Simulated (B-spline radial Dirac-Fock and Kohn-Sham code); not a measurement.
**Binding energies of Bh⁷⁶⁺**

System: the Bh⁷⁶⁺ ion, configuration [Ar] 3d10 4s2 4p1 (predicted ground configuration); nuclear rms radius 5.9733 fm (A = 270).

Input of the calculation (task.json; shells as n, l, electrons):

```json
{"items": [{
  "Z": 107,
  "q": 76,
  "cfg": [[1, 0, 2], [2, 0, 2], [2, 1, 6], [3, 0, 2], [3, 1, 6], [3, 2, 10], [4, 0, 2], [4, 1, 1]],
  "A": 270,
  "rrms": 5.9733,
  "do": ["binding"]
}]}
```

Command: `python xray_run.py task.json out`

Model: relaxed Dirac-Fock hole states (ΔSCF) with Breit and QED corrections and a finite nucleus. Program: a B-spline atomic structure program. Correlation energy is missing from these numbers. Energies are counted from the vacuum level.

All terms are in eV, carry their sign (relaxation lowers the binding energy) and add up to the binding energy; ⟨r⟩ is the mean radius of the orbital in the initial state.

```
  subshell  −ε (Koopmans)  relaxation    Gaunt  retardation  self-energy  vacuum polarisation  binding energy  ⟨r⟩ (bohr)
    K (1s)       175724.4      -70.25  -912.51        87.17      -655.69               210.26        174383.4       0.011
   L1 (2s)        39426.6      -24.84  -124.40        10.56      -121.38                38.77         39205.3       0.044
L2 (2p1/2)        38419.6      -31.30  -204.06        15.67       -22.49                 8.14         38185.6       0.035
L3 (2p3/2)        29982.1      -22.47  -116.86        30.29       -11.42                -0.99         29860.7       0.047
   M1 (3s)        14186.6       -4.60   -29.97         3.02       -29.43                 9.65         14135.3       0.114
M2 (3p1/2)        13731.9       -5.81   -46.58         3.11        -6.43                 2.29         13678.5       0.106
M3 (3p3/2)        11611.7       -3.77   -26.72         7.20        -3.64                -0.31         11584.5       0.126
M4 (3d3/2)        10954.7       -5.53   -20.96         2.28         1.27                -0.36         10931.4       0.108
M5 (3d5/2)        10567.2       -4.74   -15.41         2.51         0.37                -0.32         10549.6       0.113
   N1 (4s)         6961.3       -0.50   -10.78         1.25       -10.21                 3.36          6944.4       0.226
 N2,3 (4p)         6277.5       -0.43   -11.65         2.34        -1.64                 0.20          6266.3       0.249
```

For the deepest level, K (1s), the Breit terms make up -0.473 % of the binding energy, QED -0.255 % and orbital relaxation -0.040 %.

Going to the tabulated ground configuration of the next ion removes an electron from N2,3 (4p), computed at 6266.3 eV. NIST lists 6760 ± 110 eV as the ionisation energy of this species (theoretical), +493.67 eV from the computed value. Where a p, d or f shell is open in either ion the computed value averages over both j values and all terms, while the table refers to the lowest levels; that difference holds spin-orbit splitting (largest in heavy or highly charged ions), term energies where several electrons share open shells, and correlation, and it can reach 10 % or more.
